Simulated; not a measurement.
Reaction (redistribution): `CBC1[SiH2][SiH2]1` + `BC(=C)Br` → `C=C(Br)BC` + `BC1[SiH2][SiH2]1`

Gas-phase electronic energies from the program, PBE0-D4/def2-TZVP geometries. CCSD(T)/CBS adds triple-zeta CCSD(T) − MP2 to the extrapolated MP2 energy (def2 sets, frozen cores). DFT in def2-TZVPP. For Br outer-core shells are correlated without core-valence functions, which leaves a few kJ/mol of doubt a bond. Scalar relativity is left out up to krypton. Each species was taken in one conformer, which may not be the lowest.

| species | r2SCANh energy (Eh) |
| --- | --- |
| `CBC1[SiH2][SiH2]1` | -685.35914 |
| `BC(=C)Br` | -2677.52622 |
| `C=C(Br)BC` | -2716.85128 |
| `BC1[SiH2][SiH2]1` | -646.03839 |

Q: Work out ΔE.

A: ΔE = (-2716.85128) + (-646.03839) − (-685.35914) − (-2677.52622) = -0.00431 Eh = -2.7 kcal/mol. CCSD(T)/CBS gives -2.2 kcal/mol.

Largest T1 diagnostic among the species: 0.014.

Leaving LDA and LC-ωPBE aside and taking each functional with its dispersion term where it has one, the values, not all of them listed here, spread over 1.6 kcal/mol, from PBE-D4 to BHLYP-D4. LDA lies −1.4 kcal/mol from PBE without D4. In def2-TZVPP, CCSD(T) changes the Hartree–Fock value by −2.2 kcal/mol (the triples alone add −0.4 kcal/mol) and MP2 changes it by −2.4 kcal/mol.

Wall-clock times of runs on species here (8 to 14 atoms): PBE-D4/def2-TZVPP single point (4 runs), 2.2 to 3.9 s each; CCSD(T)/def2-TZVPP single point (4 runs), 2.1 to 12 min each. They ran on 2 to 4 threads of various AMD EPYC and Arm Neoverse processors. The hosts were shared, and the program was a development build.
